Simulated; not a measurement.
Values are calculated unless marked as measured or tabulated.
All-electron atom: At68+ in [Ne] 3s2 3p5.

Code: a radial shooting solver on a logarithmic mesh with Libxc functionals. Model: non-relativistic Kohn-Sham, LB94 model potential, spin-polarised, spherical densities, point nucleus; open shells are filled with parallel spins first (spin-orbit coupling, left out, can overturn this in heavy ions); relativity is left out, which matters for an element this heavy.

Energy parts (eV):
part                  energy
kinetic            432901.02
electron-nucleus  -901235.13
Hartree             40601.27
(The LB94 potential has no energy functional, so no total or exchange-correlation energy is given.)

Orbitals (lengths in bohr, moments of r in powers of bohr; r(max) is where P^2 peaks; r(90%) holds 90 % of the orbital's charge):
[
 {"orbital": "1s up", "occ.": "1", "eigenvalue (eV)": "-90974.87", "<r>": "0.01779", "r(90%)": "0.0316", "r(max)": "0.01182", "<r^4>": "4.492e-07"},
 {"orbital": "1s down", "occ.": "1", "eigenvalue (eV)": "-90974.87", "<r>": "0.01778", "r(90%)": "0.0316", "r(max)": "0.01182", "<r^4>": "4.491e-07"},
 {"orbital": "2s up", "occ.": "1", "eigenvalue (eV)": "-19955.72", "<r>": "0.07385", "r(90%)": "0.113", "r(max)": "0.06374", "<r^4>": "0.00006727"},
 {"orbital": "2s down", "occ.": "1", "eigenvalue (eV)": "-19954.86", "<r>": "0.07386", "r(90%)": "0.113", "r(max)": "0.06375", "<r^4>": "0.00006729"},
 {"orbital": "2p up", "occ.": "3", "eigenvalue (eV)": "-19504.91", "<r>": "0.06231", "r(90%)": "0.100", "r(max)": "0.04937", "<r^4>": "0.00004168"},
 {"orbital": "2p down", "occ.": "3", "eigenvalue (eV)": "-19501.90", "<r>": "0.06233", "r(90%)": "0.100", "r(max)": "0.04938", "<r^4>": "0.00004170"},
 {"orbital": "3s up", "occ.": "1", "eigenvalue (eV)": "-8176.509", "<r>": "0.1743", "r(90%)": "0.252", "r(max)": "0.1663", "<r^4>": "0.001716"},
 {"orbital": "3s down", "occ.": "1", "eigenvalue (eV)": "-8168.521", "<r>": "0.1743", "r(90%)": "0.252", "r(max)": "0.1663", "<r^4>": "0.001716"},
 {"orbital": "3p up", "occ.": "3", "eigenvalue (eV)": "-7997.992", "<r>": "0.1641", "r(90%)": "0.242", "r(max)": "0.1551", "<r^4>": "0.001441"},
 {"orbital": "3p down", "occ.": "2", "eigenvalue (eV)": "-7991.027", "<r>": "0.1640", "r(90%)": "0.242", "r(max)": "0.1550", "<r^4>": "0.001440"}
]

The highest occupied level is 3p down at -7991.0 eV. Summed over all electrons, <r^2> = 0.2656 bohr^2, which gives a Langevin (diamagnetic) susceptibility term of -0.21 x 10^-6 cm^3/mol. For comparison, the ionisation energy in NIST's Atomic Spectra Database is 8180 eV (theoretical). In exact Kohn-Sham theory the highest level is minus the ionisation energy, but local and semilocal functionals leave it too shallow, through self-interaction and a potential that decays too fast; potentials with the right tail come closer. The spin density at the nucleus is 0.98 e/bohr^3 (1s -8.07, 2s 14.05, 3s -5.00). The density falls to 0.001 e/bohr^3 at r = 0.52 bohr. The electron density at the nucleus is 4.418e+05 e/bohr^3.

Run time: the calculation behind this needed 0.16 s on one thread (processor not recorded).
